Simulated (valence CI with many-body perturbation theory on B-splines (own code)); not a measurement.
# Rg69+: key properties

Method: configuration interaction combined with many-body perturbation theory (CI+MBPT): six valence electrons over a frozen Dirac-Fock core [Kr], a basis of 7 s, 7 p, 8 d, 6 f, 4 g, 1 h functions for each j, with the one-electron correlation potential Σ1, the two-electron term Σ2, the three-electron term Σ3, Breit, model QED; selected CI, second order for the rest, scaled by the run's own slope (own B-spline code, finite nucleus).

The last digits are not significant, and no measured levels were compared; by estimate large intervals hold to a few tenths of a per cent, small ones and those within an open d or f shell to about a per cent. Among the levels kept, up to 490 cm⁻¹ of a level comes from second order outside the variational space, and about a tenth of that is noise between levels of different J, which matters for small intervals. The list stops below the first excitations out of the core. Only levels of the ground parity were solved; by the run's estimate the other parity begins above the list, which can be wrong where configurations are misplaced. The start configuration was taken from a lighter ion of the sequence.

Levels are named by their leading jj configuration (3d3/2^4 stands for four electrons in 3d with j = 3/2), which in mixed levels can hold well under half, so a name can repeat and another be missing.

Rates and lifetimes use the calculated energies. Strong lines usually hold to 10 to 20 %, long lifetimes can be off by a factor of two.

What is the ground level?

(4d3/2^4 4d5/2^2) J=4, composition 43 % 4d⁶ ³F + 22 % 4d⁶ ⁵D + 17 % 4d⁶ ¹G, g = 1.202.

Name the longest-lived excited levels whose lifetime is computed, and their main decay.

(4d3/2^4 4d5/2^2) J=2 at 5.50 eV lives 60.3 s, mostly by E2 to (4d3/2^4 4d5/2^2) J=4; (4d3/2^4 4d5/2^2) J=0 at 19.61 eV lives 138 ms, mostly by E2 to (4d3/2^4 4d5/2^2) J=2.

How well does LS coupling describe the low levels?

Among the lowest 15 levels the leading LS term, summed over configurations, holds 50 % on average. For single configurations the figures are 50 % in LS and 99 % in jj coupling. Terms mix most in the J = 2 level at 166.34 eV, where the leading one holds 33 %.

What is the ionisation energy?

5099.9 eV.

The run behind this took 13 min on one thread of Intel Xeon at 2.3 GHz. The host was shared with other jobs, which can slow a run.
